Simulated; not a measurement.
PBE against B3LYP (VWN5) for FH4O2Si2, multiplicity 2. Each level is taken at its own relaxed geometries (where no basis is named, def2-TZVP; DFT functionals carry a dispersion term only where D3 is named).

The structure compared is the lowest at B3LYP (VWN5) among those that both levels reach and that pass the checks made (modes over 15 cm⁻¹, clear bonding, no singlet with degenerate open orbitals and, where defined, T1 under 0.022 for singlets or 0.03 for open shells and <S²> within 0.1 of the pure value). Its geometry at B3LYP (VWN5):

```xyz
9

Si     2.0431    -0.1582     0.4289
O     -1.5845    -0.8734     0.5466
F     -1.4653     1.7549     0.4336
Si    -0.9927     0.4044    -0.2775
O      0.6169     0.3110    -0.2552
H      3.1290     0.6008    -0.2470
H      2.2272    -1.6212     0.2246
H     -2.5082    -0.8865     0.8095
H     -1.4656     0.4683    -1.6634
```
Charge 0, spin multiplicity 2.

| quantity | PBE | B3LYP (VWN5) | PBE − B3LYP (VWN5) |
|---|---|---|---|
| O[Si](F)O[SiH3] (C1) above O[Si@@H](F)O[SiH2] (C1) (kcal/mol) | 4.0 | 4.8 | -0.8 |
| O[SiH](O)[SiH]F (C1) above O[Si@@H](F)O[SiH2] (C1) (kcal/mol) | 28.8 | 35.2 | -6.4 |
| O[Si](O)(F)[SiH2] (C1) above O[Si@@H](F)O[SiH2] (C1) (kcal/mol) | 18.3 | 25.0 | -6.7 |
| mean F–Si bond (Å) | 1.610 | 1.598 | +0.012 |
| mean O–H bond (Å) | 0.969 | 0.960 | +0.009 |
| mean O–Si bond (Å) | 1.646 | 1.631 | +0.014 |
| mean Si–H bond (Å) | 1.494 | 1.481 | +0.013 |
| highest mode (cm⁻¹) | 3773 | 3874 | -100 |
| harmonic zero-point energy (kcal/mol) | 28.25 | 29.15 | -0.90 |

Energy differences are electronic, without zero-point terms. The ab initio and DFT runs are unrestricted. Only some starts were tried; other isomers or loose complexes may lie lower. Modes are matched by rank, not by symmetry. 

B3LYP (VWN5) is itself an approximate functional, so these are differences between two approximations. Differences are taken before rounding.
Like structures have the same bonds, angles within 12° and torsions within 30°; open shells and d-metal species must also agree within 0.045 Å and 12 % in the top mode, and such a diatomic may not be both longer by over 0.015 Å and stiffer by over 3 % at one level, to screen out the grossest mismatches of electronic state.
Bonds are judged by distance (1.2 times the sum of covalent radii, 1.32 for bridging hydrogen, 1.5 where pieces are held stiffly; atoms across a flat four-ring of two O, N, S or halogen bridges, and doubly bridged s-block atoms, are not joined).
